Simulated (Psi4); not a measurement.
Psi4 was given this input:
```
memory 2 GB

molecule {
-1 1
  O    -1.03999170   -0.46775065   -0.00405004
  C    -0.07158051    0.29026371    0.00151333
  O     1.13823216    0.06937908    0.00197307
  H    -0.35644062    1.44539027    0.00753576
}

set basis cc-pvdz
set scf_type pk
set puream true
set d_convergence 1e-8
set dft_radial_points 99
set dft_spherical_points 590

energy('cam-b3lyp')
print_variables()
```

Q: What does this run give for the total energy, number of basis functions?

A: 
```
Property                         Result
-------------------------  ------------
total energy               -189.1198 Eh
number of basis functions            47
```

This is the formate anion. cc-pVDZ has no diffuse functions, which anions need, so the total energy would fall noticeably in a basis augmented with them.
